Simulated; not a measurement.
Results at the PBE0-D4/def2-TZVP geometry: HOMO energy (ωB97M-V/def2-TZVPP) -10.81 eV; LUMO energy (ωB97M-V/def2-TZVPP) 1.07 eV; HOMO–LUMO gap (ωB97M-V/def2-TZVPP) 11.88 eV.

Each molecule was computed in one conformer, which needn't be the lowest.

Q: Which molecule gave them?
A. `N=C[SiH2][SeH]`
B. `BN(C)BC`
C. `BOC(F)B[SiH3]`
D. `SC#C[TeH]`

A: B. The others give `SC#C[TeH]`: -8.45, 0.96, 9.41; `N=C[SiH2][SeH]`: -9.26, 0.85, 10.11; `BOC(F)B[SiH3]`: -10.68, -0.62, 10.06.

Wall-clock time of a run on species here: PBE0-D4/def2-TZVP vibrational analysis, 1.8 min. It ran on 2 threads of Arm Neoverse V1. Shared host; development build.
